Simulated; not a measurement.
Gas-phase electronic energies from the program, PBE0-D4/def2-TZVP geometries. CCSD(T)/CBS is the MP2 limit (def2-TZVPP, def2-QZVPP) plus CCSD(T) − MP2 in def2-TZVPP, frozen cores. This one scheme is used for every species. Functionals use def2-TZVPP. B3LYP here is the variant with VWN-RPA as its local correlation; programs differ in this. Each species was taken in one conformer, which may not be the lowest. Close contacts that the SMILES don't draw, and that count in the energies: H···B 1.34 Å in `BB[SiH2]O`.

`O[SiH2]BO[SiH3]` + `BC` → `BB[SiH2]O` + `CO[SiH3]`  (redistribution)

`O[SiH2]BO[SiH3]`:

Cartesian coordinates in Å:
```
O 0.555 3.012 -1.115
Si 0.382 1.393 -1.429
B -0.063 0.302 0.228
O 0.021 -1.044 0.157
Si -0.272 -2.246 1.264
H -0.133 3.432 -0.598
H -0.687 1.159 -2.452
H 1.674 0.975 -2.034
H -0.419 0.803 1.272
H -1.329 -3.125 0.710
H -0.713 -1.649 2.551
H 0.983 -3.012 1.447
```

`BC`:

Cartesian coordinates in Å:
```
B 0.534 0.677 0.170
C -0.460 -0.464 -0.158
H 1.365 1.018 -0.624
H 0.539 1.198 1.250
H -0.668 -0.608 -1.220
H 0.078 -1.372 0.168
H -1.389 -0.449 0.414
```

`BB[SiH2]O`:

Cartesian coordinates in Å:
```
B -0.378 -1.349 -0.101
B -0.318 -0.591 1.150
Si 0.478 0.707 -0.391
O -0.742 1.779 -0.662
H -0.325 -1.977 -1.095
H 0.523 -1.599 0.859
H -0.238 -0.067 2.202
H 1.108 0.266 -1.664
H 1.522 1.413 0.390
H -1.630 1.418 -0.688
```

`CO[SiH3]`:

Cartesian coordinates in Å:
```
C -0.823 1.022 -0.362
O 0.444 0.650 0.127
Si 0.867 -0.917 0.372
H -1.012 0.597 -1.355
H -0.855 2.110 -0.441
H -1.625 0.700 0.313
H 2.258 -0.903 0.879
H 0.785 -1.695 -0.896
H -0.039 -1.564 1.364
```

```tsv
level	ΔE (kJ/mol)
B3LYP-D4	216.9
HF/CBS(def2)	288.9
```

**Question.** What does CCSD(T)/CBS give? (Best estimate.)

**Answer.** The calculation gave: +203.3 kJ/mol. The listed levels differ from it by 13.6, 85.6 kJ/mol.

Largest T1 diagnostic among the species: 0.013.

The D4 term adds −3.5 kJ/mol with B3LYP and −1.5 kJ/mol with PBE0; it sums over pairs of atoms, weighted by their polarisabilities, and B3LYP, whose exchange is more repulsive, gets the larger term. In def2-TZVPP, CCSD(T) changes the Hartree–Fock value by −80.6 kJ/mol (the triples alone add −12.9 kJ/mol) and MP2 changes it by −86.0 kJ/mol. From PBE to PBE0 (25 % exact exchange), in def2-TZVPP and without D4, ΔE moves by +14.6 kJ/mol.

CCSD(T)/CBS has its own doubt, a few kJ/mol and more with outer-core shells, so smaller differences from it don't rank the levels.

Wall-clock times of runs on species here (7 to 12 atoms): PBE0-D4/def2-TZVPP single point (4 runs), 1.3 to 3.7 s each on 2 to 4 threads; B3LYP-D4/def2-TZVPP single point (4 runs), 2.4 to 6 s each on 2 to 4 threads; CCSD(T)/def2-QZVPP single point, 6.5 s on one NVIDIA H100 GPU, with 2 threads; PBE0-D4/def2-TZVP relaxation (4 runs), 12 to 65 s each on 2 to 4 threads; CCSD(T)/def2-TZVPP single point (4 runs), 7 s to 3.8 min each on 2 to 4 threads; PBE0-D4/def2-TZVP vibrational analysis (3 runs), 38 s to 1.9 min each on 2 threads. They ran on Arm Neoverse V1 or Arm Neoverse V2 (where recorded). Some hosts and some GPUs were shared, so the times are rough. The program was a development build.
